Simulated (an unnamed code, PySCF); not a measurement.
Molecule: SiF2, charge 0, multiplicity 1. SMILES: F[Si]F
Coordinates optimised at B3LYP-D3(BJ)/def2-TZVP (unnamed code):
```
Si
F 1 1.6090
F 1 1.6090 2 100.76
```
Charge 0, spin multiplicity 1.

Quantity: vertical triplet-singlet gap, E(triplet) - E(singlet), in eV. Conventions: 6-31G* and kin with 6d, 5d where marked; frozen cores in correlated levels; each state is the SCF solution reached for its charge and spin; spin-orbit terms left out; open shells spin-unrestricted; no dispersion term unless named; non-relativistic. First-principles rows: single points at B3LYP-D3(BJ) geometries (unnamed code). Levels can end on unlike triplets.

```tsv
species	coefficient	E at MP2/6-31G* (unnamed code), Eh	E at M06-2X/def2-TZVPD (PySCF), Eh
charge 0, triplet	+1	-488.18430	-489.17649
charge 0, singlet	-1	-488.30432	-489.29365
```

 1 Eh = 27.2114 eV.

The gap at each level, from the energies above: 
- MP2/6-31G*: the sum of coefficient times E is 0.12002 Eh, or 3.266 eV. Result: 3.27 eV.
- M06-2X/def2-TZVPD: the sum of coefficient times E is 0.11716 Eh, or 3.188 eV. Result: 3.19 eV.
